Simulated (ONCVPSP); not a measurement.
## silicon (Si): ONCV pseudisation with PBEsol, scalar-relativistic reference atom.

ONCVPSP 4.0.1 input, shortened (lines: element, Z, core and valence counts, functional; n l f; lmax; l rc ep ncon nbas qcut; lloc lpopt rc5 dvloc0; l nproj debl; icmod fcfact rcfact), PBEsol, scalar-relativistic:

```
  Si 14.00    3    2  -116133      upf
    1    0    2.00
    2    0    2.00
    2    1    6.00
    3    0    2.00
    3    1    2.00
    2
    0    1.30    0.00    4    7    4.80
    1    2.40    0.00    4    8    3.60
    2    2.15    0.03    5   10    5.30
    4    5    1.05    3.00
    0    2    1.20
    1    2    3.30
    2    2    2.80
    3    5.25    1.15
```

Q: Does this generation succeed?

A: No. ONCVPSP 4.0.1 stopped with "optimize: ERROR ps0norm > uunorm, code will stop": the continuity conditions at rc already need more norm inside rc than the all-electron wave has, so norm conservation cannot be met. It happened in the s channel.

The ONCVPSP run behind this lasted 0.26 s of wall time on one thread (processor not recorded).
